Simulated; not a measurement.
Be3+, configuration 1s0.75 2p0.25 (fractional occupations, a model configuration).

Calculated with a radial shooting solver on a logarithmic mesh with Libxc functionals: non-relativistic Kohn-Sham, PBEsol, spin-polarised, spherical densities, point nucleus; open shells are filled with parallel spins first.

Energy parts (eV):
total: -176.733
kinetic: 176.565
electron-nucleus: -353.324
Hartree: 24.327
exchange-correlation: -24.301

Orbitals (lengths in bohr, moments of r in powers of bohr; r(90%) holds 90 % of the orbital's charge):
orbital  occ.  eigenvalue (eV)  r(90%)   <1/r>
1s up    0.75        -199.0033   0.665   4.023
2p up    0.25         -40.3101    2.22  0.9151

The highest occupied level is 2p up at -40.310 eV. The density falls to 0.001 e/bohr^3 at r = 2.15 bohr. Spin moment in Bohr magnetons: 1. Virial ratio -V/T = 2.00095. Summed over all electrons, <r^2> = 0.7140 bohr^2, which gives a Langevin (diamagnetic) susceptibility term of -0.565 x 10^-6 cm^3/mol. The spin density at the nucleus is 15.62 e/bohr^3 (1s 15.62), a Fermi contact field of 819 T. The electron density at the nucleus is 15.62 e/bohr^3.

The run behind this took 0.05 s of wall time on one thread of Arm Neoverse N1. The host was shared with other jobs.
